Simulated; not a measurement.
V III, 21 electrons, occupied as [Ne] 3s2 3p5.5 3d3 4s0.5 (fractional occupations, a model configuration).

Method: Dirac Kohn-Sham, PBE, spin-unpolarised, spherical densities, finite nucleus; open shells are shared between the two j in proportion to 2j + 1; Fermi nuclear charge, rms radius 3.6002 fm; computed with a radial shooting solver on a logarithmic mesh with Libxc functionals.

Energy parts (eV):
part                      energy
total                 -25779.969
kinetic                26057.845
electron-nucleus      -60979.572
Hartree                10354.405
exchange-correlation   -1212.646

Orbitals (lengths in bohr, moments of r in powers of bohr; r(max) is where P^2 peaks):
| orbital | occ. | eigenvalue (eV) | <r^4> | <r^2> | r(max) | <1/r> | small-component weight |
|---|---|---|---|---|---|---|---|
| 1s1/2 | 2 | -5386.229 | 0.00009067 | 0.005936 | 0.04349 | 22.84 | 6.80e-03 |
| 2s1/2 | 2 | -623.8396 | 0.02212 | 0.1122 | 0.2555 | 4.815 | 1.20e-03 |
| 2p1/2 | 2 | -529.2393 | 0.01716 | 0.09130 | 0.2065 | 4.751 | 1.18e-03 |
| 2p3/2 | 4 | -522.1305 | 0.01775 | 0.09303 | 0.2087 | 4.685 | 1.17e-03 |
| 3s1/2 | 2 | -90.5420 | 1.687 | 1.024 | 0.8178 | 1.497 | 2.55e-04 |
| 3p1/2 | 1.83333 | -64.7729 | 2.376 | 1.172 | 0.8375 | 1.375 | 2.22e-04 |
| 3p3/2 | 3.66667 | -63.9233 | 2.452 | 1.191 | 0.8439 | 1.361 | 2.20e-04 |
| 3d3/2 | 1.2 | -24.4573 | 9.098 | 1.988 | 0.8686 | 1.046 | 1.38e-04 |
| 3d5/2 | 1.8 | -24.3799 | 9.191 | 1.998 | 0.8707 | 1.043 | 1.37e-04 |
| 4s1/2 | 0.5 | -18.9537 | 108.6 | 8.479 | 2.415 | 0.4806 | 4.13e-05 |
| 4p1/2 | 0 | -13.9761 | 208.2 | 11.68 | 2.814 | 0.4064 | 3.14e-05 |
| 4p3/2 | 0 | -13.8906 | 212.6 | 11.81 | 2.832 | 0.4038 | 3.11e-05 |
| 4d3/2 | 0 | -7.5773 | 925.7 | 24.57 | 4.172 | 0.2876 | 1.93e-05 |
| 4d5/2 | 0 | -7.5694 | 929.4 | 24.62 | 4.177 | 0.2874 | 1.93e-05 |

The highest occupied level is 4s1/2 at -18.954 eV. The electron density at the nucleus is 9888 e/bohr^3.

The calculation behind this needed 0.1 s on one thread (processor not recorded).
